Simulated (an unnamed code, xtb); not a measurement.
# Two isomers of C5H8O2Si

Structure X is `[SiH3]OC1=CCC=CO1`, a singlet and structure Y is `Cc1ccc(O[SiH3])o1`, a singlet. Both are isolated molecules in the gas phase, relaxed with PBE-D3(BJ)/def2-SVP; the shapes shown needn't be the lowest conformers.

X (Å):

```tsv
atom	x (Å)	y (Å)	z (Å)
C	-0.5395	-0.1481	0.0631
C	-0.5202	-1.4495	-0.2918
C	-0.1060	-2.5376	0.6687
C	0.2558	-1.9392	2.0035
C	0.1991	-0.6186	2.2466
O	-0.8978	0.8655	-0.7448
O	-0.1908	0.3229	1.3152
Si	-0.9172	2.5103	-0.2744
H	-1.3807	3.2020	-1.5185
H	0.4528	2.9919	0.1051
H	-1.8881	2.7527	0.8443
H	-0.8207	-1.6945	-1.3192
H	-0.9191	-3.2939	0.7943
H	0.7549	-3.1243	0.2645
H	0.5818	-2.5958	2.8240
H	0.4533	-0.1407	3.2026
```

Y (Å):

```xyz
16

C    -1.5941   -2.3995    1.1217
C    -0.5049   -2.0039    0.1932
C     0.0359   -2.5500   -0.9470
C     1.0901   -1.6748   -1.3945
C     1.1157   -0.6457   -0.4831
O     1.8784    0.4491   -0.3841
O     0.1640   -0.8230    0.4809
Si    1.7369    1.6149    0.8588
H    -1.2235   -2.5446    2.1592
H    -2.4007   -1.6362    1.1654
H    -2.0424   -3.3518    0.7821
H    -0.2868   -3.4843   -1.4203
H     1.7419   -1.7832   -2.2659
H     2.7973    2.6134    0.5186
H     0.3782    2.2529    0.8371
H     1.9995    0.9957    2.2008
```

Quicker runs give these differences E(Y) − E(X): GFN2-xTB −0.728 eV; HF/STO-3G −0.748 eV (at GFN2-xTB geometries); r2SCAN-D4/def2-SVP −0.643 eV (at GFN2-xTB geometries).

**Question.** Estimate E(Y) − E(X) at the level CCSD(T)/def2-SVP + ΔMP2/def2-TZVPP.

**Answer.** Calculated at CCSD(T)/def2-SVP + ΔMP2/def2-TZVPP: E(Y) − E(X) = −0.538 eV, so structure Y lies lower.

The same difference at several levels:

```csv
level,geometry,E(Y) − E(X) (eV),departure from the last row (eV),"job, with rough time for the two"
GFN2-xTB,GFN2-xTB,−0.728,−0.190,optimisation
HF/STO-3G,GFN2-xTB,−0.748,−0.209,"single point, 0.48 s"
r2SCAN-D4/def2-SVP,GFN2-xTB,−0.643,−0.105,"single point, 5.4 s"
PBE-D3(BJ)/def2-SVP,PBE-D3(BJ)/def2-SVP,−0.634,−0.096,"optimisation, 32 s"
HF/def2-SVP,PBE-D3(BJ)/def2-SVP,−0.431,+0.107,part of the CCSD(T) run
MP2/def2-SVP,PBE-D3(BJ)/def2-SVP,−0.730,−0.192,part of the CCSD(T) run
CCSD(T)/def2-SVP,PBE-D3(BJ)/def2-SVP,−0.560,−0.022,single point
CCSD(T)/def2-SVP + ΔMP2/def2-TZVPP,PBE-D3(BJ)/def2-SVP,−0.538,,"single point, 2.3 min"
```

As drawn, Y has 3 C∷C, 2 C∷O in place of 2 C–O, 2 C=C, 1 C–C (∷ is an aromatic bond). Structure X has a 6-membered ring, Y a 5-membered ring (with an aromatic ring).

The levels shown agree on the order. The largest departure from CCSD(T)/def2-SVP + ΔMP2/def2-TZVPP is that of HF/STO-3G, 0.209 eV. The last row adds to CCSD(T) the change of the MP2 difference between the two basis sets, here +0.022 eV.

With thermal terms from frequencies at re-optimised GFN2-xTB minima (ideal gas, soft modes damped towards free rotors, one conformer each, 298.15 K, 1 atm): on the last row, ΔE + ΔZPE = −0.540, ΔH = −0.528, ΔG = −0.558 eV.

The correlated steps freeze 12 core orbitals. Run with the unnamed code, xtb 6.7.1; the last row on 4 threads of Arm Neoverse V1 on a shared host.

Wall time of the runs with 16 atoms in the input: unnamed code (10 runs), 0.22 to 56 s each. They ran on 4 threads of Arm Neoverse V1. The times give a sense of scale. The machines were shared with other jobs. The unnamed code was a development build.
